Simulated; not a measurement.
Consider the formal exchange of groups at the Si–C bond: `CCC[SiH2]Cl` + `O[Si](O)(F)CF` → `O[Si](O)(F)C[SiH2]Cl` + `CCCF`.

Isolated molecules relaxed with PBE0-D4/def2-TZVP; ΔE leaves out vibrations. CCSD(T)/CBS adds triple-zeta CCSD(T) − MP2 to the extrapolated MP2 energy (def2 sets, frozen cores). DFT in def2-TZVPP. B3LYP here is the variant with VWN-RPA as its local correlation; programs differ in this. One conformer a species, not always the lowest.

```tsv
level	ΔE (kJ/mol)
PBE-D4	-58.4
B3LYP-D4	-58.8
ωB97X-V	-60.0
PBE	-55.2
PBE0	-58.3
CCSD(T)/def2-TZVPP	-60.5
SCS-MP2/def2-QZVPP	-58.6
MP2/CBS(def2)	-62.0
```

What does CCSD(T)/CBS give? (Best estimate.)

Computed: -60.3 kJ/mol. The listed levels differ from it by 1.9, 1.5, 0.3, 5.1, 2.0, -0.2, 1.7, -1.7 kJ/mol.

Largest T1 diagnostic among the species: 0.011.

In def2-TZVPP, CCSD(T) changes the Hartree–Fock value by −4.1 kJ/mol (the triples alone add −1.0 kJ/mol) and MP2 changes it by −5.8 kJ/mol. From PBE to PBE0 (25 % exact exchange), in def2-TZVPP and without D4, ΔE moves by −3.1 kJ/mol. The D4 term adds −5.3 kJ/mol with B3LYP and −2.9 kJ/mol with PBE0; it sums over pairs of atoms, weighted by their polarisabilities, and B3LYP, whose exchange is more repulsive, gets the larger term.

CCSD(T)/CBS has its own doubt, a few kJ/mol and more with outer-core shells, so smaller differences from it don't rank the levels.

Wall times of runs on species here (10 to 14 atoms): PBE-D4/def2-TZVPP single point (4 runs), 1.7 to 3.9 s each on 2 to 4 threads, plus one NVIDIA H100 GPU for one of the runs; CCSD(T)/def2-TZVPP single point (4 runs), 11 s to 13 min each on 2 to 4 threads, plus one NVIDIA H100 GPU for one of the runs. They ran on various AMD EPYC, Arm Neoverse and Intel Xeon processors. The hosts and some GPUs were shared with other jobs. The program was a development build.
